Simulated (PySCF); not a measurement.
## From a computed spectrum to the compound

A species of 7 atoms with charge 0 has these harmonic modes (PBE0, small Gaussian bases with core potentials, PySCF 2.14.0):

```csv
cm⁻¹,km/mol,symmetry
-18,–,a2''
53,9.7,e'
53,9.7,e'
109,5.1,a2''
114,0.0,e''
114,0.0,e''
123,0.0,a2'
178,1.2,e'
178,1.2,e'
400,0.0,a1'
414,209.3,e'
414,209.3,e'
2130,775.0,e'
2130,775.0,e'
2152,0.0,a1'
```

**Question.** Which species is it, and in which structure?

**Answer.** Eu(NC)3 (singlet in the valence; each metal's 4f electrons, 6 of them, lie in its core potential, out of spins and levels):
```xyz
7

Eu    0.0000    0.0000    0.0000
N     2.2361    0.0000    0.0000
C     3.4232   -0.0001    0.0000
N    -1.1180    1.9366    0.0000
C    -1.7115    2.9646    0.0000
N    -1.1181   -1.9365    0.0000
C    -1.7117   -2.9645    0.0000
```
 Negative wavenumbers this small are taken as noise. An lcecp potential fixes the number of 4f electrons, so in runs with it no electron can move into or out of that shell.
 The answer isn't unique; the calculation gave this one.

Run time: the PySCF run behind this (7 atoms in its input) took 52 s on 2 threads of Arm Neoverse V1. The host was shared with other jobs, which can slow a run.
